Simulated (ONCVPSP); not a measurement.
Transferability test, ONCV potential for americium (Am)

| Quantity | Value |
| --- | --- |
| Element | americium (Am) |
| Generator | ONCVPSP 4.0.1 |
| Type | optimised norm-conserving Vanderbilt (ONCV) |
| Functional | PBE |
| Relativity | scalar-relativistic |
| Frozen core | [Xe] 4f14 5d10 |
| Valence charge | 17 |
| Reference configuration | 5f7 6s2 6p6 7s1.5 (charge +0.5) |
| Partial waves | 6s+7s: rc 2.55 bohr, ncon 4, nbas 8, qcut 5.9 1/bohr, 2 projectors; 6p: rc 2.00 bohr, ncon 3, nbas 8, qcut 3.9 1/bohr, 1 projector; d scattering state at 0.15 Ha: rc 2.40 bohr, ncon 3, nbas 6, qcut 4.6 1/bohr, 2 projectors, debl 1.6 Ha; 5f: rc 1.45 bohr, ncon 4, nbas 9, qcut 10.4 1/bohr, local |
| Local potential | the f channel |
| Core correction | Teter function, fcfact 4, rcfact 1.3 |

In the d channel the program set the typed energies aside and used 0.050, 1.650 Ha.

Energies are relative to the spin-unpolarised reference configuration 5f7 6s2 6p6 7s1.5; without spin polarisation the order of configurations can differ from experiment.

```csv
valence configuration,charge,ΔE all-electron (eV),error AE − PS (meV)
5f7 6s2 6p6 7s2,0,-2.552,+1.9
5f7 6s2 6p6 7s1,+1,3.841,-3.1
```

Problem. What are ΔE and the potential's error for 5f6 6s2 6p6 6d1 7s2?

Solution. ΔE = 0.097 eV all-electron; the error (AE − PS) is +14 meV.

Problem. What are ΔE and the potential's error for 5f7 6s2 6p6 7s0?

Solution. ΔE = 15.716 eV all-electron; the error (AE − PS) is -11 meV.

Note: ghosts flagged at negative energy: s at -186.4 eV, p at -81.1 eV; GHOST(+) flagged for d at 76.3 eV. A true bound ghost makes a file unfit for plane-wave use.

The ONCVPSP run behind this took 5.7 s of wall time on one thread (processor not recorded).
